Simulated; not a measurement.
## Energy profile

The step: CH₆BN ([BH2][NH][CH3]) + HF → CH₅N ([CH3][NH2]) + BH₂F ([BH2][F]) (still joined by a long B–N bond); bonds formed: B1–F7, N2–H6; bonds broken: H6–F7; bonds weakened to dative contacts: B1–N2 (atoms numbered as in the saddle structure below).

```xyz
11
angstrom
B -0.3537 1.2117 -0.1698
N -0.0586 -0.0867 0.5152
C -0.1018 -1.3532 -0.2038
H -0.8553 2.0682 0.4928
H -0.4854 1.1757 -1.3558
H 1.1393 0.6269 0.4421
F 1.4365 1.5717 0.0221
H -0.4050 -0.1666 1.4607
H 0.3629 -1.2219 -1.1810
H 0.4481 -2.1257 0.3377
H -1.1271 -1.7000 -0.3602
```

Electronic energies by CCSD(T) at an estimated basis limit (MP2 extrapolated from triple and quadruple zeta, plus CCSD(T) − MP2 in triple zeta), on PBE0-D4/def2-TZVP structures; CH$_{7}$BFN, singlet; no counterpoise correction. Program: an electronic-structure code. Basis: def2-TZVPP and def2-QZVPP. Cores are frozen in the correlated methods. Extrapolation: Hartree–Fock as exp(−7.88 √X), correlation as X^−2.97.

Q: Give the profile in kJ/mol, counted from the separated reactants. (Judge from chemistry; the value comes from the calculation.)

A: By the calculation:
| point | kJ/mol |
| --- | --- |
| separated: CH$_{6}$BN (linked as [BH2][NH][CH3]; B1, N2, C3, H4, H5, H8, H9, H10, H11; singlet) + HF (H6, F7; singlet) | 0.0 |
| start structure | -20.4 |
| saddle | 53.9 |
| end structure | -97.8 |
| separated: BH$_{2}$F (linked as [BH2][F]; B1, H4, H5, F7; singlet) + CH$_{5}$N (linked as [CH3][NH2]; N2, C3, H6, H8, H9, H10, H11; singlet) | 17.7 |

The T1 diagnostic stays at or below 0.014.

Steps of this kind, hydrogen fluoride cutting a network bond, underlie vapour etching and the fluorination step of atomic layer etching.

For scale, one of the runs: CCSD(T)/def2-TZVPP, 222 basis functions, launched by `dft run in.yaml --threads 4 --pin off --events-out ev --progress --plain --max-ram 9574MiB`. Time: 90 s of wall clock on 4 CPU threads of an Intel Xeon; the host was shared. Peak host memory: 3.8 GiB.
